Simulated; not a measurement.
All-electron atom: Cf2+ in [Rn] 5f10. Calculated with a radial shooting solver on a logarithmic mesh with Libxc functionals: Dirac Kohn-Sham, PBEsol, spin-unpolarised, spherical densities, point nucleus; open shells are shared between the two j in proportion to 2j + 1; speed of light set to 13703.6 atomic units (100 times the physical value, a model run).

Normalised radial functions P(r) = r R(r) (large component), r in bohr:

```
   r/bohr * 5d3/2, o 6p1/2, + 5f7/2 (the largest magnitude, 1.27, reaches the edge; | marks zero, & curves that meet)
0.0009512                             &
 0.001513                             &
 0.002406                             &
 0.003827                             &
 0.006086                             &o
 0.009679                             &o
  0.01539                             +*o
  0.02448                             + *o
  0.03863                             +  o *
  0.06143                             o +       *
  0.09771                         o   |    +     *
   0.1554                           *o|         +
   0.2471             *               |     o    +
   0.3931                           +o|*
   0.6251          +         o        |                          *
   0.9942        +                    |       o           *
    1.581                 +           |    *             o
    2.515                         +   *         o
    3.968                            +* o
    6.311                             &
```

5d3/2: eigenvalue -143.49 eV, 2 radial nodes at r = 0.147, 0.390 bohr, <r> = 0.776 bohr, 90 % of the charge inside 1.13 bohr. 6p1/2: eigenvalue -35.026 eV, 4 radial nodes at r = 0.0613, 0.168, 0.377, 0.838 bohr, <r> = 1.76 bohr, 90 % of the charge inside 2.54 bohr. 5f7/2: eigenvalue -24.857 eV, 1 radial node at r = 0.378 bohr, <r> = 1.08 bohr, 90 % of the charge inside 1.72 bohr.

Timing: the run behind this took 0.22 s of wall time on one thread of Arm Neoverse V2. The host was shared, so the time is rough.
